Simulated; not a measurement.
Reactions of C$_{3}$H$_{9}$BO (`CCCBO`).

Calculated with an electronic-structure code (gas phase, PBE0-D4/def2-TZVP geometries, no zero-point term in ΔE). CCSD(T)/CBS adds triple-zeta CCSD(T) − MP2 to the extrapolated MP2 energy (def2 sets, frozen cores). This one scheme is used for every species. DFT in def2-TZVPP. B3LYP here is the variant with VWN-RPA as its local correlation; programs differ in this. Elements past krypton have def2 core potentials. For Br, Te outer-core shells are correlated without core-valence functions, which leaves a few kJ/mol of doubt a bond. Scalar relativity is left out up to krypton. One conformer a species, not always the lowest.

| reaction | CCSD/CBS(def2) (kJ/mol) | PBE0-D4 (kJ/mol) | B3LYP-D4 (kJ/mol) |
| --- | --- | --- | --- |
| `CCCBO` + `CC(=O)OC(C)C` → `CCC(C)(C)OC(C)=O` + `CBO` | -10 | -9 | -10 |
| `CCCBO` + `NB1BC1` → `CCCBN` + `OB1BC1` | 0 | -2 | -2 |
| `CCCBO` + `CCBr` → `OBCCBr` + `CCC` | -2 | -2 | -3 |
| `CCCBO` + `OB(O)[TeH]` → `CC[Te]B(O)O` + `CBO` | -21 | -18 | -22 |
| `CCCBO` + CH₃OH → `COBO` + `CCC` | -140 | -137 | -145 |

Question: Give the CCSD(T)/CBS values in the same order. (Estimate.)

Answer: Computed: -13, -2, -2, -24, -139 kJ/mol.

Largest T1 diagnostic: 0.013, for `NB1BC1`.

Wall times of runs on species here: PBE0-D4/def2-TZVP vibrational analysis (8 runs), 29 s to 1.7 min each. They ran on 2 threads of Arm Neoverse V1 or Arm Neoverse V2 (where recorded). Some shared hosts; development build.
